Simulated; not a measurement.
Values are calculated unless marked as measured or tabulated.
All-electron atom: Nb4+ in [Kr] 4d1. Code: a radial shooting solver on a logarithmic mesh with Libxc functionals. Model: scalar-relativistic Kohn-Sham, PBE, spin-polarised, spherical densities, finite nucleus; open shells are filled with parallel spins first (spin-orbit coupling, left out, can overturn this in heavy ions); Fermi nuclear charge, rms radius 4.324 fm.

X-ray form factor f0, the Fourier transform of the density (f0(0) = 37):

sin(theta)/lambda (1/angstrom)  f0 (electrons)
0.05                                    36.621
0.1                                     35.542
0.15                                    33.923
0.2                                     31.973
0.25                                    29.896
0.3                                     27.854
0.4                                     24.240
0.5                                     21.392
0.6                                     19.134
0.8                                     15.487
1                                       12.412
1.25                                     9.444
1.5                                      7.525
2                                        5.676

Run time: the run behind this needed 0.19 s of wall time on one thread (processor not recorded).
